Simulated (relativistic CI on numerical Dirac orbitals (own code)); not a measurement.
Radial Dirac CI calculation of Pb II.

Command:

```sh
python run_levels.py task.json out
```

Input:

```
atom Pb  Z=82  charge=1  electrons=81
nucleus A=208  rms_radius_fm=550.1200
hamiltonian dirac-coulomb  breit=on  qed=on  c_scale=1
orbitals kli  potential=per-configuration
slater_scale 1
correlation none
mixing on
grid step=0.0125 r_max=161.8
scf mixing=0.4 start=green max_iterations=81 tolerance=2e-08 node_fill=0.05
configurations
  [Xe] 4f14 5d10 6s2 6p
  [Xe] 4f14 5d10 6s2 6d
  [Xe] 4f14 5d10 6s 6p2
  [Xe] 4f14 5d10 6s2 7s
  [Xe] 4f14 5d10 6p3
end
```

Output:

```
SCF 1: [Xe] 4f14 5d10 6s2 6p
 iter      energy (Ha)   residual   last orbital (Ha)
    1    -18031.180291   2.56e+00     -0.84700
    2    -18050.577928   5.15e-01     -0.54935
    3    -18051.516274   1.40e-01     -0.50261
    4    -18051.598216   7.69e-02     -0.52007
    5    -18051.599418   4.17e-03     -0.51526
    6    -18051.599608   1.49e-03     -0.51519
    7    -18051.599821   2.81e-04     -0.51538
    8    -18051.599794   5.77e-05     -0.51541
    9    -18051.599786   1.44e-05     -0.51541
   10    -18051.599788   3.75e-07     -0.51541
   11    -18051.599788   2.64e-07     -0.51541
   12    -18051.599788   1.11e-09     -0.51541
SCF 2: [Xe] 4f14 5d10 6s2 6d
 iter      energy (Ha)   residual   last orbital (Ha)
    1    -18031.311376   2.54e+00     -0.31507
    2    -18050.267854   5.15e-01     -0.23210
    3    -18051.220154   1.40e-01     -0.22088
    4    -18051.296770   8.51e-02     -0.22485
    5    -18051.299903   7.06e-03     -0.22313
    6    -18051.299752   6.54e-04     -0.22270
    7    -18051.299898   4.07e-04     -0.22276
    8    -18051.299847   6.84e-05     -0.22276
    9    -18051.299855   8.49e-06     -0.22276
   10    -18051.299854   1.76e-06     -0.22276
   11    -18051.299854   4.55e-07     -0.22276
   12    -18051.299854   5.16e-09     -0.22276
SCF 3: [Xe] 4f14 5d10 6s 6p2
 iter      energy (Ha)   residual   last orbital (Ha)
    1    -18031.025701   2.57e+00     -0.84700
    2    -18050.495167   5.11e-01     -0.53667
    3    -18051.414120   1.41e-01     -0.48712
    4    -18051.497535   7.85e-02     -0.50470
      ... 20 steps not shown
SCF 5: [Xe] 4f14 5d10 6p3
 iter      energy (Ha)   residual   last orbital (Ha)
    1    -18030.790982   2.59e+00     -0.84700
    2    -18050.353636   5.07e-01     -0.52726
    3    -18051.252133   1.42e-01     -0.47574
    4    -18051.336889   8.02e-02     -0.49206
    5    -18051.337502   7.42e-03     -0.48575
    6    -18051.337119   2.95e-03     -0.48460
    7    -18051.337552   4.71e-04     -0.48510
    8    -18051.337539   4.12e-04     -0.48515
    9    -18051.337491   2.85e-06     -0.48511
   10    -18051.337490   2.13e-07     -0.48511
   11    -18051.337491   1.18e-07     -0.48511
   12    -18051.337491   1.52e-09     -0.48511
orbital energies (Ha): 5s -3.8226  5p1/2 -4.0141  5p3/2 -3.5164  5d3/2 -1.4109  5d5/2 -1.3088  6s -0.6421  6p1/2 -0.5572  6p3/2 -0.5154
configuration averages (Ha): Dirac-Coulomb, Breit, QED
  6s2 6p                      -18051.599788   16.276871    4.722716
  6s2 6d                      -18051.299854   16.276319    4.722644
  6s 6p2                      -18051.498561   16.277270    4.722597
  6s2 7s                      -18051.311520   16.276357    4.722710
  6p3                         -18051.337491   16.277648    4.722470
levels: no., configuration, term, J, E (cm-1), weight
   1 6s2 6p                 2P*  1/2              0.0  0.93
   2 6s2 6p                 2P*  3/2           7581.2  0.90
   3 6s 6p2                 4P   1/2           8173.0  0.98
   4 6s 6p2                 4P   3/2          11912.1  0.99
   5 6s 6p2                 4P   5/2          16331.9  0.96
   6 6s 6p2                 2D   3/2          35482.6  0.93
   7 6s 6p2                 2D   5/2          37113.6  0.91
   8 6s 6p2                 2S   1/2          49976.7  0.75
   9 6p3                    4S*  3/2          56074.4  0.96
  10 6s 6p2                 2P   1/2          60551.1  0.77
  11 6s 6p2                 2P   3/2          64283.5  0.98
  12 6p3                    2D*  3/2          67962.2  0.90
  13 6p3                    2D*  5/2          69704.7  1.00
  14 6s2 7s                 2S   1/2          75377.4  0.99
lowest total energy -18030.655151 Ha
end: converged
```

Against the reference input this run has: nuclear radius 550.12 fm. The reference run ends at -20871.701444 Ha with Breit and QED terms. The iteration limit was 81 against 150. With a changed speed of light or nuclear radius the levels are not those of the real ion, and the QED model is not rescaled. This setting is bad on purpose; its numbers may not be properties of the ion.

With so few configurations and no correlation, terms lie too far apart (by 10 to 50 % or more near neutrality), their order can be wrong, and levels of other configurations are missing.
